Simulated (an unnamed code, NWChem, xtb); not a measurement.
## Ligand exchange: InH2(CH3) + C3H8Si → SiH3(InH2) + C4H8

Gas-phase species: InH2(CH3), singlet; C3H8Si (prop-2-enylsilane) `C=CC[SiH3]`, singlet; SiH3(InH2), singlet; C4H8 (1-butene) `C=CCC`, singlet. The partners trade CH3 for SiH3: In–CH3 and C–SiH3 bonds give way to In–SiH3 and C–CH3.

Shapes, held fixed at every level: PBE0-D4/def2-TZVP. Flexible molecules stand in one conformer, not always the lowest. Programs: unnamed code, xtb 6.7.1. Electronic energies: no zero-point or thermal term.

| level | kind | ΔE (kJ/mol) | less CCSD(T)/def2-TZVPP |
| --- | --- | --- | --- |
| GFN1-xTB | semi-empirical | -47.5 | -31.1 |
| PBE-D4/def2-TZVPP | GGA | -25.0 | -8.6 |
| r2SCAN-D4/def2-TZVPP | meta-GGA | -20.5 | -4.1 |
| wB97M-V/def2-TZVPP | range-separated hybrid | -15.6 | +0.8 |
| B2PLYP/def2-TZVPP | double hybrid | -19.0 | -2.6 |
| MP2/def2-TZVPP | perturbation theory | -10.3 | +6.1 |
| CCSD/def2-TZVPP | coupled cluster or CI | -18.5 | -2.1 |
| CCSD(T)/def2-TZVPP | coupled cluster or CI | -16.4 | 0.0 |

The highest level, CCSD(T)/def2-TZVPP, gives ΔE = -16.4 kJ/mol; the levels span -47.5 to -10.3. The column of differences is taken from that level and isn't an error. No measured value is set beside it here. For atoms past krypton def2 sets carry core potentials with scalar relativity. Outer-core shells of In are correlated, in sets that cover them unevenly.

Time and hardware: PBE0-D4/def2-TZVP vibrational analysis in the unnamed code (12 atoms), 1.8 min on 2 threads. Some hosts were shared, so the times are rough. The unnamed code was a development build.
